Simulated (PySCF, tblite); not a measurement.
Isomers of C5H15ClSi2. All values are computed: GFN2-xTB (tblite) harmonic vibrations without scaling, gas phase. Errors from tens to a few hundred cm⁻¹ against measured bands are possible. Modes of hydrogen on silicon can be 10 to 20 % off. One conformer each.

Electronic energies: PBE0/pcSseg-1 single points on the GFN2-xTB geometries (PySCF, gas phase).

| SMILES | electronic energy, lowest = 0 (kcal/mol) |
| --- | --- |
| CC(C)[Si@H](C)[SiH2]CCl | 63.8 |
| CC(C)[SiH2][C@H](Cl)C[SiH3] | 75.4 |
| C[Si](C)(C)[Si](C)(C)Cl | 0.0 |

How do GFN2-xTB zero-point energies change the relative energies?

| SMILES | ZPE (kcal/mol) | of it from modes above 1550 cm⁻¹ | electronic (kcal/mol) | with ZPE, lowest = 0 (kcal/mol) | lowest mode (cm⁻¹) | rings |
| --- | --- | --- | --- | --- | --- | --- |
| C[Si](C)(C)[Si](C)(C)Cl | 117.0 | 65.1 | 0.0 | 0.0 | 7 | 0 |
| CC(C)[Si@H](C)[SiH2]CCl | 114.4 | 60.9 | 63.8 | 61.2 | 20 | 0 |
| CC(C)[SiH2][C@H](Cl)C[SiH3] | 112.4 | 59.0 | 75.4 | 70.7 | 26 | 0 |

The zero-point energies span 4.6 kcal/mol, from `CC(C)[SiH2][C@H](Cl)C[SiH3]` to `C[Si](C)(C)[Si](C)(C)Cl`. The order is unchanged.

And how do the electronic energies of GFN2-xTB itself compare?

`C[Si](C)(C)[Si](C)(C)Cl` 0.0; `CC(C)[Si@H](C)[SiH2]CCl` 23.5; `CC(C)[SiH2][C@H](Cl)C[SiH3]` 11.0 kcal/mol, lowest = 0. Against the energies above, taken from the same isomer `C[Si](C)(C)[Si](C)(C)Cl`, the largest difference is 64.4 kcal/mol.

Wall times with 23 atoms in the input, where recorded: PBE0/pcSseg-1 NMR shielding in PySCF (3 runs), 58 to 92 s each. They ran on one thread of Arm Neoverse N1 (where recorded). Some hosts were shared with other jobs, which can slow a run.
